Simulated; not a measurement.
Coupled-cluster diagnostics for [Cu(CN)4]- (CuC₄N₄⁻).

Geometry of the singlet (r2SCAN-D4/def2-SVPD):

```tsv
atom	x (Å)	y (Å)	z (Å)
Cu1	0.000	0.000	0.000
C2	-1.441	-1.178	-0.261
N3	-2.337	-1.908	-0.423
C4	-0.802	1.239	-1.163
N5	-1.298	2.009	-1.886
C6	1.441	1.178	0.262
N7	2.334	1.911	0.427
C8	0.803	-1.240	1.162
N9	1.301	-2.011	1.883
```

Correlated methods freeze 17 core orbitals.

Task: Estimate the CCSD(T) correlation energy, the shares of MP2 and (T), T1 and the reference's ⟨S²⟩ for: charge -1, singlet, own geometry in def2-SVPD; and the rough time on 4 threads of Intel Xeon 6975P-C on a shared host.

Result: 
| state | basis | correlation (eV) | MP2 share (%) | (T) share (%) | T1 | ⟨S²⟩ (pure) | wall time | remarks |
| --- | --- | --- | --- | --- | --- | --- | --- | --- |
| charge -1, singlet, own geometry | def2-SVPD | -43.716 | 96.6 | 5.4 | 0.026 | 0.00 (0.00) | 35 s | restricted SCF unstable |
Customary marks for T1 are 0.02 (closed shells), 0.045 (open shells) and about 0.05 (3d metals). T1 exceeds 0.02 in 1 of 1 rows and 0.045 in 0; the higher it lies, the less the single-reference result can be trusted.
